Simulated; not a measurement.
Reactions of ClGeH5Si, SMILES `Cl[SiH2][GeH3]`.

Computed with an electronic-structure code on PBE0-D4/def2-TZVP structures; ΔE is electronic, products minus reactants. CCSD(T)/CBS adds triple-zeta CCSD(T) − MP2 to the extrapolated MP2 energy (def2 sets, frozen cores). This one scheme is used for every species. For Ge outer-core shells are correlated without core-valence functions, which leaves a few kJ/mol of doubt a bond. Scalar relativity is left out up to krypton. Each species was taken in one conformer, which may not be the lowest.

Problem. Order these by ΔE at CCSD(T)/CBS, lowest first. (An estimate is asked.)
A. `Cl[SiH2][GeH3]` + `CN[SiH2]F` → `CN([SiH2]F)[SiH2]Cl` + GeH₄
B. `Cl[SiH2][GeH3]` → GeH₄ + `[SiH]Cl`
C. `Cl[SiH2][GeH3]` + `BN` → `N[BH][GeH3]` + `[SiH3]Cl`
D. `Cl[SiH2][GeH3]` → `[Cl][GeH3]` + `[SiH2]`
E. `Cl[SiH2][GeH3]` + `C=N` → `C=N[SiH2][GeH3]` + HCl
F. `Cl[SiH2][GeH3]` + H₂S → `S[SiH2][GeH3]` + HCl
G. `Cl[SiH2][GeH3]` + `C#[C][AlH2]` → `C#[C][AlH][GeH3]` + `[SiH3]Cl`
H. `Cl[SiH2][GeH3]` + SiH₄ → `[SiH3][SiH2][GeH3]` + HCl

Solution. A (-53.4 kJ/mol), G (-15.9 kJ/mol), C (+18.3 kJ/mol), F (+34.9 kJ/mol), E (+59.1 kJ/mol), H (+82.4 kJ/mol), B (+209.9 kJ/mol), D (+275.7 kJ/mol).

Largest T1 diagnostic: 0.014, for `[SiH2]`.

Wall times of runs on species here: PBE0-D4/def2-TZVP vibrational analysis (17 runs), 0.9 s to 4.4 min each. They ran on 2 to 4 threads of various AMD EPYC and Arm Neoverse processors (where recorded). Some shared hosts; development build.
